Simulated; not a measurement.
Results at the PBE0-D4/def2-TZVP geometry: LUMO energy (PBE0/def2-TZVPP) 0.16 eV; HOMO–LUMO gap (B3LYP/def2-TZVPP) 5.90 eV; HOMO–LUMO gap (PBE/def2-TZVPP) 4.32 eV.

Each molecule was computed in one conformer, which needn't be the lowest.

(1) Which molecule gave them?
A. `C[SiH2]SB(O)O`
B. `C[C@H]1C[C@@H]1S`
C. `C=CSCC`
D. `[CH3][Al]([CH3])[S]B(O)O`

Results:

(1) C. The others give `[CH3][Al]([CH3])[S]B(O)O`: -0.85, 6.38, 4.86; `C[SiH2]SB(O)O`: 0.42, 7.25, 5.72; `C[C@H]1C[C@@H]1S`: 0.70, 6.86, 5.19.

B3LYP here is the variant with VWN-RPA as its local correlation; programs differ in this.

Wall-clock times of runs on species here: PBE0-D4/def2-TZVP relaxation (4 runs), 16 to 81 s each. They ran on 2 to 4 threads of AMD EPYC 7R13 or AMD EPYC 9R14, plus one NVIDIA H100 GPU for 3 of the runs. Shared hosts and GPUs; development build.
